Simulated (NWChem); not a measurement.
```csv
,SMILES,formula,geometry optimised at
A,Cl/C=C\I,C2H2ClI,PBE0/def2-SVP
B,[SiH3][GaH][SiH3],GaSi2H7,B3LYP/6-31G* (spherical d)
C,[OH2]->[AgH],AgH3O,PBE-D3(BJ)/def2-SVP
D,CC#CC=C,C5H6,PBE0/def2-SVP
```

### Question
Rank by dipole moment, lowest first, as NWChem gives it at B3PW91/def2-SVP; def2 core potentials past Kr.

### Answer
B (0.09 D), D (0.68 D), A (1.43 D), C (5.94 D)
